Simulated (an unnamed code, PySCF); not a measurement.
Reaction R1 → P1, each structure at its B3LYP-D3(BJ)/def2-TZVP stationary point, reached from a drawn start; harmonic modes at that level show minima.
R1, BGeH7O2 (SMILES B[O][GeH3].O) (charge 0, multiplicity 1):
```xyz
11

O      0.183    -0.989     0.442
Ge    -1.565    -0.716     0.780
H     -1.999    -1.870     1.697
H     -2.288    -0.783    -0.572
H     -1.732     0.652     1.458
B      1.150    -0.050     0.536
H      0.951     1.004     1.077
H      2.258    -0.359     0.194
O      0.684     1.041    -1.667
H      1.019     0.326    -2.220
H      1.340     1.745    -1.725
```
P1, BGeH7O2 (SMILES BO.[OH][GeH3]) (charge 0, multiplicity 1):
| atom | x (Å) | y (Å) | z (Å) |
|---|---|---|---|
| B | -1.9322 | -1.0092 | 1.4106 |
| H | -2.6133 | -1.8671 | 1.8889 |
| H | -2.4177 | -0.0189 | 0.9304 |
| O | -0.6015 | -1.1806 | 1.4215 |
| H | -0.1080 | -0.4412 | 1.0123 |
| Ge | 1.5534 | 0.5557 | -1.4350 |
| H | 2.5148 | 1.7245 | -1.7070 |
| H | 0.5251 | 0.4154 | -2.5698 |
| H | 2.2871 | -0.7532 | -1.1424 |
| O | 0.6730 | 0.8938 | 0.1115 |
| H | 0.1195 | 1.6807 | 0.0790 |

P less R. No zero-point or thermal terms; no spin–orbit coupling. One arrangement of each flexible species, with no search for the lowest. No counterpoise correction.

Correlated levels freeze the cores. In cc and def2 sets filled d and f shells under p-block atoms count as core. CBS: X⁻³ extrapolation of the correlation energy, Hartree–Fock from the larger set.

Programs: unnamed code; PySCF for the D3/D4 terms. No computed number here is a measurement.

The comparison value is -11.5 kJ/mol (MP2/CBS(aug-cc-pVTZ, aug-cc-pVQZ) + ΔCCSD(T)/aug-cc-pVTZ). It is a level with limits of its own, not the exact answer.

Q: Order these levels by how close they come to the comparison value for the reaction energy, closest first: B3LYP-D3(BJ)/def2-TZVPPD, BHLYP/def2-TZVPPD, HF/aug-cc-pVTZ. Give each level's value less the comparison value.

A: HF/aug-cc-pVTZ (-0.9 kJ/mol), B3LYP-D3(BJ)/def2-TZVPPD (-2.6 kJ/mol), BHLYP/def2-TZVPPD (-4.1 kJ/mol)
